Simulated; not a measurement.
Tuning the range parameter of LC-ωPBE so that −HOMO meets the ionisation energy; basis def2-SVP. System: Cu(en)(ox) (C₄H₈CuN₂O₄). Charge 0, multiplicity 2. Geometry: r2SCAN-D4/def2-SVP. The ionised state is a triplet, and HOMO is the level of the spin that leaves.

Geometry of the doublet:

```xyz
19

Cu    0.3520    0.0959    0.5408
N    -1.4108    0.7883   -0.2871
C    -1.4364    0.4079   -1.7056
C    -0.8388   -0.9914   -1.8531
N     0.4741   -1.0182   -1.1955
H    -2.1925    0.3872    0.2367
H    -1.4536    1.7974   -0.1340
H    -2.4472    0.4397   -2.1492
H    -0.8162    1.1325   -2.2596
H    -1.4862   -1.7235   -1.3418
H    -0.8009   -1.2798   -2.9184
H     1.2120   -0.6262   -1.7856
H     0.7836   -1.9570   -0.9378
O     1.9361   -0.6313    1.2671
C     2.2183   -0.1087    2.4395
O     3.1774   -0.4174    3.1126
C     1.1949    0.9724    2.9179
O     1.3289    1.5508    3.9743
O     0.2052    1.1814    2.0788
```

```json
{"ω (1/bohr)": "0.15", "HOMO (eV)": "-6.29", "LUMO (eV)": "-1.53", "vertical IE (eV)": "7.47", "HOMO + IE (eV)": "1.18"}
{"ω (1/bohr)": "0.2", "HOMO (eV)": "-6.81", "LUMO (eV)": "-1.22", "vertical IE (eV)": "7.59", "HOMO + IE (eV)": "0.77"}
{"ω (1/bohr)": "0.3", "HOMO (eV)": "-7.69", "LUMO (eV)": "-0.77", "vertical IE (eV)": "7.89", "HOMO + IE (eV)": "0.20"}
```

Question: Estimate the row for 0.1 bohr⁻¹.

Answer: 
| ω (1/bohr) | HOMO (eV) | LUMO (eV) | vertical IE (eV) | HOMO + IE (eV) |
| --- | --- | --- | --- | --- |
| 0.1 | -5.68 | -1.96 | 7.38 | 1.70 |

Question: Where does the tuning condition hold?

Answer: Not within the range that was run.

Run times: 8 timed runs behind this (inputs of 19 atoms) needed 3.1 to 8 s of wall time each (median 5.8 s), on one NVIDIA H100 GPU, with 2 threads of AMD EPYC 7R13. Launch command: `dft run in.yaml --threads 2 --pin off --events-out ev --progress --plain --max-ram 22528MiB --backend cuda --devices 0, --max-vram 18GiB`. The hosts and some GPUs were shared with other jobs. The program was a development build.
